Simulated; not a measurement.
Several starts with the same atoms were relaxed. [SiH3]+. Multiplicity 1 throughout.

Level of theory: PBE/cc-pVDZ, restricted.

|  | start | first stationary point | final structure | point group | ΔE (kcal/mol) |
|---|---|---|---|---|---|
| A | pyramidal, angles summing to 284° | minimum | same bonds, trigonal planar | D3h | 0.0 |
| B | trigonal planar | minimum | same bonds, trigonal planar | D3h | 0.0 |
| C | T-shaped | minimum | same bonds, trigonal planar | D3h | 0.0 |

ΔE is the electronic energy of the final structure above the lowest one found. Bonds are judged by distance (1.2 times the sum of covalent radii, 1.32 for bridging hydrogen, 1.5 where pieces are held stiffly; atoms across a flat four-ring of two O, N, S or halogen bridges, and doubly bridged s-block atoms, are not joined). An optimiser finds the nearest stationary point, so a lower structure may exist.
